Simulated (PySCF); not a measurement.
Ag(CO)Me, C2H3AgO (singlet state).
Geometry (PBE0-D3(BJ)/def2-SVP, Å), atoms numbered from 1 in this order:
```xyz
7
C2H3AgO angstrom
Ag    -0.0180    0.0190    0.6091
C     -0.0647    0.0794    2.6539
O     -0.0857    0.1110    3.7805
C      0.0346   -0.0434   -1.4648
H     -0.9832   -0.0226   -1.8866
H      0.5295   -0.9617   -1.8200
H      0.5875    0.8184   -1.8720
```

The closed-shell ground state was solved at several levels (PySCF, density fitting, gas phase). Atoms past krypton carry effective core potentials; spin–orbit coupling is left out.

```tsv
level	basis functions	HOMO (eV)	LUMO (eV)	gap (eV)	dipole (D)
CAM-B3LYP/def2-SVPD	121	-7.62	-1.14	6.48	3.56
PBE0/pcSseg-1 (def2-TZVP on Ag)	106	-6.34	-2.19	4.15	3.34
```

(1) Estimate the row for B3LYP/pcSseg-1 (def2-TZVP on Ag), a basis of 106 functions; the other rows only guide the guess.

(2) Over all these levels, which gives the widest orbital gap and which the narrowest?

(3) How far do the dipole and the HOMO energy spread over the levels?

## Answers

(1) HOMO -6.20 eV, LUMO -2.44 eV, gap 3.76 eV, dipole 3.18 D.

(2) CAM-B3LYP/def2-SVPD (range-separated hybrid) has the widest, 6.48 eV, and B3LYP/pcSseg-1 (def2-TZVP on Ag) (global hybrid, 20 % exact exchange) the narrowest, 3.76 eV. Functional and basis both differ between the two, so the spread mixes both effects.

(3) The dipole runs from 3.18 to 3.56 D (mean 3.36 D) and the HOMO from -7.62 to -6.20 eV.

Wall-clock times with 7 atoms in the input: B3LYP/pcSseg-1 Ag:def2-TZVP NMR shielding, 6.1 s; PBE0/pcSseg-1 Ag:def2-TZVP NMR shielding, 6.2 s; TDDFT CAM-B3LYP/def2-SVPD, 27 s. They ran on one thread (processor not recorded). The times give a sense of scale, and aren't a controlled comparison.
